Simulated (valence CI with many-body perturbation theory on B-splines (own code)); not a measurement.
Results of a calculation; reference values are marked as such.
# Sg XCIV: magnetic and hyperfine properties of the levels

Method: relativistic CI+MBPT: three valence electrons over a frozen Dirac-Fock core [Ne], radial functions for each j: 11 s, 11 p, 9 d, 7 f, 5 g, 2 h, 1 i, with the one-electron correlation potential Σ1, the two-electron term Σ2, the three-electron term Σ3, Breit, model QED; selected CI, second order for the rest (own B-spline code, finite nucleus).

The last digits are not significant, and no measured levels were compared; by estimate large intervals hold to a few tenths of a per cent, small ones and those within an open d or f shell to about a per cent.

A/g_I is the dipole constant over the nuclear g factor μ/I (μ in nuclear magnetons, uniformly magnetised nucleus), B/Q the quadrupole constant per barn. Both hold the static response of the core; the bare values leave it out. Large factors of s and p1/2 electrons are usually good to 5 to 10 %; those of open d and f shells near neutrality can be off by tens of per cent, and small factors of p3/2, d and f electrons come from cancelling terms and can be off by a factor of two or in sign, in half-filled shells by more. B is blank for J = 1/2, where it vanishes, and for nearly pure S terms. Energies count from the lowest level.

Levels are named by their leading jj configuration (3d3/2^4 stands for four electrons in 3d with j = 3/2), which in mixed levels can hold well under half, so a name can repeat and another be missing. Letters in brackets count levels of one name in rising energy.

```
                        Level  E (eV)      g  A/g_I (MHz)  A/g_I bare  B/Q (MHz/b)  B/Q bare
           (3s^2 3p1/2) J=1/2     0.0  0.620     1.83e+07    1.81e+07                       
           (3s 3p1/2^2) J=1/2   308.5  1.990     4.52e+07    4.45e+07                       
           (3s^2 3p3/2) J=3/2  2221.3  1.303       802000      794000      1780000   1770000
   (3s 3p1/2 3p3/2) J=3/2 [a]  2476.2  1.568      7920000     7790000      1470000   1460000
       (3s 3p1/2 3p3/2) J=5/2  2506.5  1.302     1.32e+07    1.29e+07      1660000   1640000
   (3s 3p1/2 3p3/2) J=3/2 [b]  2528.0  0.959      2360000     2340000       565000    563000
       (3s 3p1/2 3p3/2) J=1/2  2554.7  1.297    -1.99e+07   -1.95e+07                       
           (3s^2 3d3/2) J=3/2  2605.1  0.843       -21200        2480       540000    541000
   (3s 3p1/2 3d3/2) J=3/2 [a]  2805.7  0.578     -3120000    -3040000       401000    405000
       (3s 3p1/2 3d3/2) J=5/2  2838.4  0.984     1.30e+07    1.28e+07       263000    270000
        (3p1/2^2 3p3/2) J=3/2  2843.0  1.165      4120000     4060000      1160000   1150000
       (3s 3p1/2 3d3/2) J=1/2  2886.3  0.413    -2.05e+07   -2.01e+07                       
   (3s 3p1/2 3d3/2) J=3/2 [b]  2910.9  1.247      8810000     8670000       637000    633000
           (3s^2 3d5/2) J=5/2  3005.2  1.172       210000      218000       336000    338000
        (3p1/2^2 3d3/2) J=3/2  3175.8  0.766       437000      444000       326000    333000
   (3s 3p1/2 3d5/2) J=5/2 [a]  3266.0  1.336      3900000     3850000       315000    316000
       (3s 3p1/2 3d5/2) J=7/2  3291.6  1.208      9200000     9060000       215000    218000
   (3s 3p1/2 3d5/2) J=5/2 [b]  3308.4  1.017        38400       58200       289000    290000
       (3s 3p1/2 3d5/2) J=3/2  3312.4  1.113    -1.24e+07   -1.21e+07       178000    179000
        (3p1/2^2 3d5/2) J=5/2  3631.1  1.173       138000      159000       285000    288000
           (3s 3p3/2^2) J=5/2  4715.1  1.429      9710000     9560000       135000    134000
           (3s 3p3/2^2) J=1/2  4775.8  1.941     4.54e+07    4.46e+07                       
           (3s 3p3/2^2) J=3/2  4787.0  1.173     -8130000    -7970000      -113000   -111000
   (3s 3p3/2 3d3/2) J=5/2 [a]  5029.3  1.191      7300000     7190000       124000    123000
        (3p1/2 3p3/2^2) J=3/2  5047.6  1.399      3570000     3520000      -140000   -141000
   (3s 3p3/2 3d3/2) J=1/2 [a]  5062.5  2.128     2.80e+07    2.75e+07                       
   (3s 3p3/2 3d3/2) J=3/2 [a]  5066.8  1.225     -1710000    -1670000       118000    114000
       (3s 3p3/2 3d3/2) J=7/2  5073.4  1.178      6980000     6880000      2090000   2080000
        (3p1/2 3p3/2^2) J=1/2  5078.0  0.603      7440000     7340000                       
   (3s 3p3/2 3d3/2) J=5/2 [b]  5083.0  1.100       755000      759000      1090000   1080000
   (3s 3p3/2 3d3/2) J=3/2 [b]  5125.5  1.014      2510000     2490000      -845000   -835000
   (3s 3p3/2 3d3/2) J=5/2 [c]  5142.3  1.003       -63300      -45800       664000    665000
   (3s 3p3/2 3d3/2) J=1/2 [b]  5157.5  0.612     1.38e+07    1.36e+07                       
(3p1/2 3p3/2 3d3/2) J=5/2 [a]  5347.4  0.942      4660000     4590000      -119000   -116000
(3p1/2 3p3/2 3d3/2) J=3/2 [a]  5363.2  0.853      2570000     2540000      -976000   -966000
(3p1/2 3p3/2 3d3/2) J=1/2 [a]  5369.1  0.162      9280000     9130000                       
    (3p1/2 3p3/2 3d3/2) J=7/2  5376.8  0.983      3110000     3070000      2060000   2050000
           (3s 3d3/2^2) J=3/2  5404.0  0.795     -5640000    -5520000        86300     84300
(3p1/2 3p3/2 3d3/2) J=5/2 [b]  5410.5  1.072      1290000     1280000      1230000   1220000
(3p1/2 3p3/2 3d3/2) J=1/2 [b]  5417.3  1.718     1.53e+07    1.51e+07
```

Cost: the calculation behind this needed 99 s of wall time on one thread of Arm Neoverse V1. The host was shared with other jobs, which can slow a run.
